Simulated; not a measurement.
**Molecular dynamics of ClGeH₆P**

Input:

```yaml
crystal:
  periodic: [false, false, false]
  atoms:
    - { symbol: Ge, position_ang: [0.111983, -0.203396, -0.000621] }
    - { symbol: H, position_ang: [0.672634, 0.358949, 1.582873] }
    - { symbol: H, position_ang: [1.263731, 0.591486, -0.650217] }
    - { symbol: H, position_ang: [-1.30807, 0.270746, 0.37734] }
    - { symbol: Cl, position_ang: [-0.42886, -1.526596, -1.778158] }
    - { symbol: P, position_ang: [0.928465, -2.512284, 1.39909] }
    - { symbol: H, position_ang: [-0.352527, -2.920935, 0.904372] }
    - { symbol: H, position_ang: [1.613931, -2.68738, 0.15165] }
    - { symbol: H, position_ang: [0.802514, -0.821491, 1.568371] }
basis:
  gaussian: { orbitals: def2-SVP }
hamiltonian:
  xc: pbe
md:
  timestep: 0.5
  n_steps: 200
  ensemble: nve
  temperature: 300.0
  initial_velocities: maxwell_boltzmann
  seed: 5638
```

Run as:

```bash
$ dft run input.yaml --threads 2 --pin off --max-ram 3072MiB --backend cpu --events-out ev --progress --plain --runs-dir out
```

It starts at the highest image of a converged band. Of that band: Neighbouring images differ by up to 2.2 eV, so the band resolves the path poorly. A vibrational analysis at the climbing image gives one clearly imaginary mode, 1308i cm⁻¹: a first-order saddle point.

Output, in part (one step line in 4, the closing report, with atoms numbered from 0):

```
md step     0: t =     0.00 fs  T =   300.0 K  F+E_penalty+E_count = -78392.79582713 eV  E_kin = 0.271446 eV  conserved = -78392.52438114 eV  (26 SCF iters)
md step     4: t =     2.00 fs  T =   238.8 K  F+E_penalty+E_count = -78392.74005824 eV  E_kin = 0.216071 eV  conserved = -78392.52398691 eV  (30 SCF iters)
md step     8: t =     4.00 fs  T =   138.9 K  F+E_penalty+E_count = -78392.64924735 eV  E_kin = 0.125646 eV  conserved = -78392.52360176 eV  (31 SCF iters)
md step    12: t =     6.00 fs  T =    95.5 K  F+E_penalty+E_count = -78392.61010462 eV  E_kin = 0.086396 eV  conserved = -78392.52370887 eV  (31 SCF iters)
md step    16: t =     8.00 fs  T =    91.7 K  F+E_penalty+E_count = -78392.60676025 eV  E_kin = 0.082933 eV  conserved = -78392.52382753 eV  (31 SCF iters)
md step    20: t =    10.00 fs  T =   109.2 K  F+E_penalty+E_count = -78392.62231281 eV  E_kin = 0.098770 eV  conserved = -78392.52354297 eV  (29 SCF iters)
md step    24: t =    12.00 fs  T =   204.0 K  F+E_penalty+E_count = -78392.70832039 eV  E_kin = 0.184562 eV  conserved = -78392.52375819 eV  (28 SCF iters)
md step    28: t =    14.00 fs  T =   328.5 K  F+E_penalty+E_count = -78392.82145844 eV  E_kin = 0.297210 eV  conserved = -78392.52424849 eV  (27 SCF iters)
md step    32: t =    16.00 fs  T =   393.8 K  F+E_penalty+E_count = -78392.88013093 eV  E_kin = 0.356333 eV  conserved = -78392.52379762 eV  (27 SCF iters)
md step    36: t =    18.00 fs  T =   549.3 K  F+E_penalty+E_count = -78393.02008452 eV  E_kin = 0.497006 eV  conserved = -78392.52307874 eV  (27 SCF iters)
md step    40: t =    20.00 fs  T =   919.6 K  F+E_penalty+E_count = -78393.35627849 eV  E_kin = 0.832089 eV  conserved = -78392.52418993 eV  (27 SCF iters)
md step    44: t =    22.00 fs  T =  1316.0 K  F+E_penalty+E_count = -78393.71467988 eV  E_kin = 1.190707 eV  conserved = -78392.52397271 eV  (27 SCF iters)
md step    48: t =    24.00 fs  T =  1711.7 K  F+E_penalty+E_count = -78394.07398584 eV  E_kin = 1.548763 eV  conserved = -78392.52522321 eV  (27 SCF iters)
md step    52: t =    26.00 fs  T =  1939.4 K  F+E_penalty+E_count = -78394.27840827 eV  E_kin = 1.754844 eV  conserved = -78392.52356472 eV  (27 SCF iters)
md step    56: t =    28.00 fs  T =  2165.5 K  F+E_penalty+E_count = -78394.48488745 eV  E_kin = 1.959409 eV  conserved = -78392.52547824 eV  (27 SCF iters)
md step    60: t =    30.00 fs  T =  2174.6 K  F+E_penalty+E_count = -78394.49130166 eV  E_kin = 1.967590 eV  conserved = -78392.52371143 eV  (27 SCF iters)
md step    64: t =    32.00 fs  T =  2202.7 K  F+E_penalty+E_count = -78394.51795032 eV  E_kin = 1.993009 eV  conserved = -78392.52494120 eV  (28 SCF iters)
md step    68: t =    34.00 fs  T =  2151.8 K  F+E_penalty+E_count = -78394.47011060 eV  E_kin = 1.947032 eV  conserved = -78392.52307884 eV  (26 SCF iters)
md step    72: t =    36.00 fs  T =  2211.2 K  F+E_penalty+E_count = -78394.52551099 eV  E_kin = 2.000719 eV  conserved = -78392.52479176 eV  (27 SCF iters)
md step    76: t =    38.00 fs  T =  2207.4 K  F+E_penalty+E_count = -78394.52052838 eV  E_kin = 1.997344 eV  conserved = -78392.52318461 eV  (26 SCF iters)
md step    80: t =    40.00 fs  T =  2363.4 K  F+E_penalty+E_count = -78394.66321109 eV  E_kin = 2.138476 eV  conserved = -78392.52473524 eV  (25 SCF iters)
md step    84: t =    42.00 fs  T =  2506.5 K  F+E_penalty+E_count = -78394.79150490 eV  E_kin = 2.267957 eV  conserved = -78392.52354745 eV  (24 SCF iters)
md step    88: t =    44.00 fs  T =  2680.4 K  F+E_penalty+E_count = -78394.95020068 eV  E_kin = 2.425308 eV  conserved = -78392.52489312 eV  (24 SCF iters)
md step    92: t =    46.00 fs  T =  2720.7 K  F+E_penalty+E_count = -78394.98536900 eV  E_kin = 2.461774 eV  conserved = -78392.52359496 eV  (25 SCF iters)
md step    96: t =    48.00 fs  T =  2809.7 K  F+E_penalty+E_count = -78395.06741565 eV  E_kin = 2.542310 eV  conserved = -78392.52510558 eV  (24 SCF iters)
md step   100: t =    50.00 fs  T =  2787.8 K  F+E_penalty+E_count = -78395.04644342 eV  E_kin = 2.522442 eV  conserved = -78392.52400119 eV  (24 SCF iters)
md step   104: t =    52.00 fs  T =  2731.1 K  F+E_penalty+E_count = -78394.99567752 eV  E_kin = 2.471133 eV  conserved = -78392.52454482 eV  (24 SCF iters)
md step   108: t =    54.00 fs  T =  2601.1 K  F+E_penalty+E_count = -78394.87696313 eV  E_kin = 2.353492 eV  conserved = -78392.52347158 eV  (24 SCF iters)
md step   112: t =    56.00 fs  T =  2568.2 K  F+E_penalty+E_count = -78394.84863311 eV  E_kin = 2.323773 eV  conserved = -78392.52486017 eV  (24 SCF iters)
md step   116: t =    58.00 fs  T =  2484.0 K  F+E_penalty+E_count = -78394.77170920 eV  E_kin = 2.247588 eV  conserved = -78392.52412117 eV  (24 SCF iters)
md step   120: t =    60.00 fs  T =  2408.0 K  F+E_penalty+E_count = -78394.70280784 eV  E_kin = 2.178815 eV  conserved = -78392.52399242 eV  (24 SCF iters)
md step   124: t =    62.00 fs  T =  2363.0 K  F+E_penalty+E_count = -78394.66180302 eV  E_kin = 2.138091 eV  conserved = -78392.52371204 eV  (24 SCF iters)
md step   128: t =    64.00 fs  T =  2384.8 K  F+E_penalty+E_count = -78394.68248930 eV  E_kin = 2.157838 eV  conserved = -78392.52465105 eV  (24 SCF iters)
md step   132: t =    66.00 fs  T =  2361.7 K  F+E_penalty+E_count = -78394.66149723 eV  E_kin = 2.136919 eV  conserved = -78392.52457813 eV  (24 SCF iters)
md step   136: t =    68.00 fs  T =  2300.2 K  F+E_penalty+E_count = -78394.60504406 eV  E_kin = 2.081269 eV  conserved = -78392.52377472 eV  (24 SCF iters)
md step   140: t =    70.00 fs  T =  2292.5 K  F+E_penalty+E_count = -78394.59842219 eV  E_kin = 2.074300 eV  conserved = -78392.52412203 eV  (24 SCF iters)
md step   144: t =    72.00 fs  T =  2282.4 K  F+E_penalty+E_count = -78394.58947735 eV  E_kin = 2.065158 eV  conserved = -78392.52431887 eV  (24 SCF iters)
md step   148: t =    74.00 fs  T =  2260.0 K  F+E_penalty+E_count = -78394.56943149 eV  E_kin = 2.044906 eV  conserved = -78392.52452581 eV  (24 SCF iters)
md step   152: t =    76.00 fs  T =  2258.0 K  F+E_penalty+E_count = -78394.56642933 eV  E_kin = 2.043076 eV  conserved = -78392.52335310 eV  (24 SCF iters)
md step   156: t =    78.00 fs  T =  2404.4 K  F+E_penalty+E_count = -78394.69979056 eV  E_kin = 2.175542 eV  conserved = -78392.52424896 eV  (24 SCF iters)
md step   160: t =    80.00 fs  T =  2548.9 K  F+E_penalty+E_count = -78394.83025407 eV  E_kin = 2.306302 eV  conserved = -78392.52395175 eV  (24 SCF iters)
md step   164: t =    82.00 fs  T =  2705.4 K  F+E_penalty+E_count = -78394.97279577 eV  E_kin = 2.447894 eV  conserved = -78392.52490200 eV  (24 SCF iters)
md step   168: t =    84.00 fs  T =  2802.9 K  F+E_penalty+E_count = -78395.05976987 eV  E_kin = 2.536090 eV  conserved = -78392.52367986 eV  (24 SCF iters)
md step   172: t =    86.00 fs  T =  2936.1 K  F+E_penalty+E_count = -78395.18165847 eV  E_kin = 2.656632 eV  conserved = -78392.52502609 eV  (24 SCF iters)
md step   176: t =    88.00 fs  T =  2897.4 K  F+E_penalty+E_count = -78395.14533082 eV  E_kin = 2.621668 eV  conserved = -78392.52366272 eV  (24 SCF iters)
md step   180: t =    90.00 fs  T =  2857.5 K  F+E_penalty+E_count = -78395.11053766 eV  E_kin = 2.585556 eV  conserved = -78392.52498170 eV  (24 SCF iters)
md step   184: t =    92.00 fs  T =  2737.4 K  F+E_penalty+E_count = -78395.00030896 eV  E_kin = 2.476834 eV  conserved = -78392.52347495 eV  (24 SCF iters)
md step   188: t =    94.00 fs  T =  2691.1 K  F+E_penalty+E_count = -78394.95986028 eV  E_kin = 2.434937 eV  conserved = -78392.52492356 eV  (24 SCF iters)
md step   192: t =    96.00 fs  T =  2534.7 K  F+E_penalty+E_count = -78394.81643862 eV  E_kin = 2.293415 eV  conserved = -78392.52302364 eV  (24 SCF iters)
md step   196: t =    98.00 fs  T =  2499.5 K  F+E_penalty+E_count = -78394.78637072 eV  E_kin = 2.261622 eV  conserved = -78392.52474904 eV  (24 SCF iters)
md step   200: t =   100.00 fs  T =  2435.9 K  F+E_penalty+E_count = -78394.72750099 eV  E_kin = 2.204092 eV  conserved = -78392.52340939 eV  (25 SCF iters)
Total energy: -78394.72754660 eV, -2880.9530994826 hartree
Atom 0 at     0.104612    -0.585754    -0.090299 Å, force     0.711683    -2.375642    -0.099498 eV/Å
Atom 1 at     3.225500     6.374451     7.719306 Å, force    -0.461797     1.409257     0.471542 eV/Å
Atom 2 at     1.432545     0.183759    -0.329019 Å, force    -0.441914     0.455430     0.123378 eV/Å
Atom 3 at    -1.237220    -0.283427     0.547096 Å, force    -0.212975     0.813295     0.306602 eV/Å
Atom 4 at    -0.595134    -1.226350    -2.129922 Å, force     0.362900     0.133033     0.621491 eV/Å
Atom 5 at     0.959161    -2.355893     1.556431 Å, force    -0.317765     0.772598    -0.759535 eV/Å
Atom 6 at    -0.069270    -3.341462     1.387334 Å, force    -0.280965     0.089568    -0.042012 eV/Å
Atom 7 at     1.794727    -3.075746     0.639175 Å, force     0.179050     0.111735    -0.150437 eV/Å
Atom 8 at     2.981408     7.119232     7.968421 Å, force     0.461783    -1.409274    -0.471531 eV/Å
Dipole moment:     0.058883     0.174011     0.213239 e Å
```

The run went to its last step. The conserved energy stayed within 0.16 meV per atom of its start (net change 0.11 meV per atom), so the integration is sound. The kinetic energy rose, since the run started high on the potential surface and went downhill. It ends in pieces (ClGeH4P + H2), so much of that is their flight and rotation, not heat. A run of 0.1 ps of so small a system gives no equilibrium averages. The orbitals stay closed-shell, which can raise the energy where a bond breaks towards radicals; this wasn't checked here.

Between its relaxed ends the band would form Ge1–P6, H2–H9 and break Ge1–H2, P6–H9. These pairs go: Ge1–P6 2.82 → 2.56 Å, H2–H9 1.19 → 0.82 Å, Ge1–H2 1.77 → 10.92 Å, P6–H9 1.70 → 11.62 Å. In the last frame they stand as after the step (other bonds may differ from the relaxed reactants and products). Also parted: Ge1–H9 1.82 → 11.51 Å. It ends as ClGeH4P + H2. Pairs count as bonded within 1.25 times the sum of covalent radii (0.12 Å more for H–H).

Last frame:

```xyz
9
Properties=species:S:1:pos:R:3
Ge 0.105 -0.586 -0.090
H 3.225 6.375 7.719
H 1.433 0.184 -0.329
H -1.237 -0.283 0.547
Cl -0.595 -1.226 -2.130
P 0.959 -2.356 1.556
H -0.069 -3.341 1.387
H 1.795 -3.076 0.639
H 2.981 7.119 7.968
```

Run time: 2.5 min on 2 threads of Intel(R) Xeon(R) 6975P-C (Granite Rapids) (shared host), peak memory 0.17 GiB.
